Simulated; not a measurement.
Species: Fr0.9+. Configuration: [Xe] 4f14 5d10 6s(up 1, down 0.1) 6p6 7s1 (fractional occupations, a model configuration).

Method: scalar-relativistic Kohn-Sham, r2SCAN, spin-polarised, spherical densities, finite nucleus; open shells are filled with parallel spins first (spin-orbit coupling, left out, can overturn this in heavy ions); meta-GGA in the generalised Kohn-Sham scheme; Fermi nuclear charge, rms radius 5.6951 fm; computed with a radial shooting solver on a logarithmic mesh with Libxc functionals.

Energy parts (eV):
total: -659882.01
kinetic: 759111.97
electron-nucleus: -1656124.90
Hartree: 248776.93
exchange-correlation: -11646.02

Orbitals (lengths in bohr, moments of r in powers of bohr; r(max) is where P^2 peaks; r(90%) holds 90 % of the orbital's charge):
orbital  occ.  eigenvalue (eV)    r(max)  r(90%)      <r>
1s up       1        -101438.7  0.008953  0.0273  0.01480
1s down     1        -101438.7  0.008953  0.0273  0.01480
2s up       1        -18599.75   0.05251  0.0970  0.06221
2s down     1        -18599.73   0.05251  0.0970  0.06221
2p up       3        -15727.26   0.04426  0.0935  0.05719
2p down     3        -15727.24   0.04426  0.0935  0.05719
3s up       1        -4609.372    0.1482   0.235   0.1604
3s down     1        -4609.339    0.1482   0.235   0.1604
3p up       3        -3796.595    0.1496   0.245   0.1634
3p down     3        -3796.561    0.1496   0.245   0.1634
3d up       5        -3027.293    0.1222   0.230   0.1484
3d down     5        -3027.259    0.1222   0.230   0.1484
4s up       1        -1131.076    0.3316   0.501   0.3501
4s down     1        -1130.991    0.3316   0.501   0.3501
4p up       3        -863.9930    0.3516   0.541   0.3747
4p down     3        -863.9010    0.3516   0.541   0.3747
4d up       5        -572.7242    0.3560   0.580   0.3912
4d down     5        -572.6195    0.3560   0.580   0.3912
4f up       7        -257.1164    0.3150   0.621   0.3973
4f down     7        -257.0113    0.3150   0.621   0.3972
5s up       1        -235.7798    0.7049    1.06   0.7519
5s down     1        -235.6204    0.7052    1.06   0.7518
5p up       3        -156.9949    0.7824    1.21   0.8483
5p down     3        -156.8323    0.7826    1.21   0.8471
5d up       5         -69.1438    0.9057    1.52    1.033
5d down     5         -68.7375    0.9045    1.51    1.028
6s up       1         -38.7421     1.573    2.48    1.738
6s down   0.1         -37.3564     1.578    2.52    1.755
6p up       3         -21.1596     1.891    3.13    2.157
6p down     3         -20.2696     1.911    3.15    2.174
7s up       1          -7.3307     4.026    6.37    4.465

The highest occupied level is 7s up at -7.331 eV. Summed over all electrons, <r^2> = 82.01 bohr^2, which gives a Langevin (diamagnetic) susceptibility term of -64.9 x 10^-6 cm^3/mol. The density falls to 0.001 e/bohr^3 at r = 4.88 bohr. Spin moment in Bohr magnetons: 1.9.

The calculation behind this took 0.29 s on one thread (processor not recorded).
